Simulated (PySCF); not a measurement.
Ligand exchange on a metal centre used in film growth or etching (Mo NH2-CH3). All species are isolated molecules in the gas phase. One relaxed conformer stands for each flexible species; it need not be the lowest.

The charge on the central atom (Mulliken) from two functionals at the same geometries (BP86-D3(BJ)/def2-SVP), both in PySCF: PBE-D3(BJ)/def2-TZVP and TPSSh-D3(BJ)/def2-TZVP. 

```
species                                        PBE-D3(BJ)/def2-TZVP (e)
---------------------------------------------  ------------------------
0 of 6 NH2 replaced by CH3 ([Mo(NH2)6])                            1.64
1 of 6 NH2 replaced by CH3                                         1.51
2 of 6 NH2 replaced by CH3                                         1.46
3 of 6 NH2 replaced by CH3 ([Mo(NH2)3(CH3)3])                      1.35
4 of 6 NH2 replaced by CH3                                         1.26
6 of 6 NH2 replaced by CH3 ([Mo(CH3)6])                            0.88
```

Question: What does TPSSh-D3(BJ)/def2-TZVP give for each?

Answer: 
- 0 of 6 NH2 replaced by CH3 ([Mo(NH2)6]): 1.57
- 1 of 6 NH2 replaced by CH3: 1.45
- 2 of 6 NH2 replaced by CH3: 1.39
- 3 of 6 NH2 replaced by CH3 ([Mo(NH2)3(CH3)3]): 1.28
- 4 of 6 NH2 replaced by CH3: 1.18
- 6 of 6 NH2 replaced by CH3 ([Mo(CH3)6]): 0.82
Over these rows, drawn at random from the members with no instability flagged (it was tested for open shells, ions and some series alone), PBE minus TPSSh-D3(BJ): mean +0.07 e, from +0.06 e to +0.08 e.
